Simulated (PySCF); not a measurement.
U⁵¹⁺ (uranium, charge +51) across methods

[Kr] 4d5, high-spin 6S determinant. Calculation: PySCF 2.14, in an uncontracted even-tempered set (18 s from 6.6 bohr⁻², ratio 2.5; 14 p from 8.6 bohr⁻², ratio 2.5; 8 d from 8.6 bohr⁻², ratio 2.5; 4 f from 39 bohr⁻², ratio 2.7; 3 g from 58 bohr⁻², ratio 2.7); the spin-free X2C one-electron Hamiltonian (Gaussian nucleus).

```csv
method,E (hartree),mean ε 4p α (eV),mean ε 4p β (eV),mean ε 4d α (eV),Σ⟨r²⟩ (bohr²),⟨S²⟩
PBE0,-26110.01,-3303.9,-3278.9,-2947.6,1.865,8.750
PBE,-26110.66,-3287.4,-3269.5,-2937.4,1.865,8.750
LDA,-26093.78,-3285.7,-3269.3,-2936.6,1.866,8.750
r2SCAN,-26110.13,-3296.5,-3272.2,-2940.6,1.866,8.750
UHF,-26105.64390,-3351.3,-3304.8,-2976.3,1.867,8.750
```

Spin-orbit coupling, which splits the p, d and f shells strongly at this Z, is absent. Spin-orbit coupling is strong in this species (close to jj coupling), so the high-spin LS determinant is a model state, not a physical level.
